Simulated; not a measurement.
Isolated molecules relaxed with PBE0-D4/def2-TZVP; ΔE leaves out vibrations. CCSD(T)/CBS is the MP2 limit (def2-TZVPP, def2-QZVPP) plus CCSD(T) − MP2 in def2-TZVPP, frozen cores. This one scheme is used for every species. Functionals use def2-TZVPP. B3LYP here is the variant with VWN-RPA as its local correlation; programs differ in this. def2 core potentials past Kr. For I outer-core shells are correlated without core-valence functions, which leaves a few kJ/mol of doubt a bond. One conformer a species, not always the lowest.

Consider the substitution at a C–I bond: `C=C(I)NC` + NH₃ → `C=C(N)NC` + HI.

```csv
level,ΔE (kJ/mol),difference from CCSD(T)/CBS
PBE-D4,-0.2,-6.7
r2SCAN-D4,-4.6,-11.1
PBE0-D4,-6.2,-12.7
B3LYP-D4,-3.4,-9.9
ωB97X-V,-9.3,-15.8
ωB97M-V,-6.8,-13.3
B2PLYP,-2.2,-8.7
PBE,-3.1,-9.6
r2SCAN,-5.0,-11.5
PBE0,-8.8,-15.3
B3LYP,-8.6,-15.1
HF/def2-TZVPP,-26.7,-33.2
MP2/def2-TZVPP,11.3,4.8
SCS-MP2/def2-TZVPP,6.0,-0.5
CCSD/def2-TZVPP,-5.6,-12.1
CCSD(T)/def2-TZVPP,-0.2,-6.7
HF/def2-QZVPP,-25.6,-32.1
MP2/def2-QZVPP,15.5,9.0
SCS-MP2/def2-QZVPP,9.8,3.3
HF/CBS(def2),-25.4,-31.9
MP2/CBS(def2),17.9,11.4
CCSD/CBS(def2),1.0,-5.5
CCSD(T)/CBS,6.5,0
```

Largest T1 diagnostic among the species: 0.011.

The D4 term adds +5.2 kJ/mol with B3LYP and +2.6 kJ/mol with PBE0; it sums over pairs of atoms, weighted by their polarisabilities, and B3LYP, whose exchange is more repulsive, gets the larger term. From PBE to PBE0 (25 % exact exchange), in def2-TZVPP and without D4, ΔE moves by −5.8 kJ/mol. In def2-TZVPP, CCSD(T) changes the Hartree–Fock value by +26.5 kJ/mol (the triples alone add +5.4 kJ/mol) and MP2 changes it by +37.9 kJ/mol.

CCSD(T)/CBS has its own doubt, a few kJ/mol and more with outer-core shells, so smaller differences from it don't rank the levels.

Wall-clock times of runs on species here (2 to 13 atoms): B97M-V/def2-TZVPP single point (2 runs), 0.9 to 1.2 s each on 2 threads; r2SCAN-D4/def2-TZVPP single point (4 runs), 0.8 to 6.5 s each on 2 to 4 threads; PBE0-D4/def2-TZVP vibrational analysis (2 runs), 3.6 to 7.5 s each on 2 threads; CCSD(T)/def2-TZVPP single point (4 runs), 0.8 s to 3.9 min each on 2 to 4 threads. They ran on various AMD EPYC and Intel Xeon processors (where recorded). Some hosts were shared with other jobs. The program was a development build.
